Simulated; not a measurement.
Reactions of CH₇AlOSSi, SMILES `C[O][AlH][SiH2]S`.

Program: an electronic-structure code. Geometries: PBE0-D4/def2-TZVP. ΔE: electronic, gas phase. CBS: MP2 limit from def2 TZ/QZ plus the TZ coupled-cluster correction, frozen cores. This one scheme is used for every species. Functionals use def2-TZVPP. Elements past krypton have def2 core potentials. For Se, Sn outer-core shells are correlated without core-valence functions, which leaves a few kJ/mol of doubt a bond. Scalar relativity is left out up to krypton. Each species was taken in one conformer, which may not be the lowest. Close contacts that the SMILES don't draw, and that count in the energies: S···Al 2.50 Å in `N[SiH2][AlH][SiH2]S`; Al···S 2.63 Å in `C[SiH](S)[AlH][OH]`.

```csv
reaction,CCSD/CBS(def2) (kcal/mol),PBE-D4 (kcal/mol)
`C[O][AlH][SiH2]S` + H₂Se → `C[O][AlH][SeH]` + `[SiH3]S`,-28.8,-24.2
`C[O][AlH][SiH2]S` + `N[SiH2][SnH3]` → `N[SiH2][AlH][SiH2]S` + `C[O][SnH3]`,33.8,28.2
`C[O][AlH][SiH2]S` → `[AlH2][SiH2]S` + `C=O`,59.8,58.9
`C[O][AlH][SiH2]S` → `C[SiH](S)[AlH][OH]`,-21.6,-23.0
`C[O][AlH][SiH2]S` + `CO[SiH3]` → `[SiH3]OC[SiH2]S` + `C[O][AlH2]`,4.3,7.1
`C[O][AlH][SiH2]S` + `C#CN` → `C[O][AlH][NH2]` + `C#C[SiH2]S`,-44.5,-33.9
`C[O][AlH][SiH2]S` + `N[SiH3]` → `N[SiH2][AlH][SiH2]S` + CH₃OH,31.8,23.3
`C[O][AlH][SiH2]S` + `BN` → `B[NH][AlH][O]C` + `[SiH3]S`,-15.6,-11.1
`C[O][AlH][SiH2]S` + H₂Se → `S[SiH2][SeH]` + `C[O][AlH2]`,-13.7,-10.4
`C[O][AlH][SiH2]S` + H₂S → `C[O][AlH][SH]` + `[SiH3]S`,-26.6,-22.6
```

Task: Give the CCSD(T)/CBS values in the same order. (Best estimate.)

Result: Computed: -28.3, 32.2, 60.0, -22.6, 4.4, -44.1, 30.3, -15.6, -13.4, -26.2 kcal/mol.

Largest T1 diagnostic: 0.015, for `C=O`.

Wall times of runs on species here (3 to 13 atoms): PBE-D4/def2-TZVPP single point (23 runs), 0.2 to 7 s each; PBE0-D4/def2-TZVP vibrational analysis (19 runs), 2.9 s to 4.9 min each. They ran on 2 to 4 threads of various AMD EPYC and Arm Neoverse processors (where recorded). Some hosts were shared, and the program was a development build.
